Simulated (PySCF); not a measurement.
PySCF input:

```python
from pyscf import gto, scf, dft

mol = gto.M(
    atom='''
    C    -1.27181763    0.04497988    0.05803607
    C    -0.79276306   -1.25623525   -0.06932325
    C     0.57274402   -1.36504895   -0.13660615
    C     1.30015021   -0.05938108   -0.06042966
    S    -0.00424744    1.23162066    0.10135521
    H    -2.30176463    0.35411401    0.12743714
    H    -1.45871037   -2.10793787   -0.11083390
    H     1.11161647   -2.29592116   -0.23609882
    H     1.97096976    0.00686322    0.80157416
    H     1.89596663    0.15106361   -0.95382408
    ''',
    basis='def2-tzvpd',
    charge=0,
    spin=1,
    verbose=4,
)

mf = dft.UKS(mol, xc='m062x').density_fit(auxbasis='def2-universal-jkfit')
mf.grids.level = 4
mf.conv_tol = 1e-9
mf.max_cycle = 100
mf.max_memory = 1500
mf.kernel()
if not mf.converged:
    mf = mf.newton()
    mf.kernel(mf.make_rdm1())
for _ in range(2):
    mo, _, stable, _ = mf.stability(return_status=True)
    if stable:
        break
    mf.kernel(mf.make_rdm1(mo, mf.mo_occ))
mf.analyze()
```

Problem. Which total energy does the run end on?

Solution. -553.54879 Eh (M06-2X/def2-TZVPD).
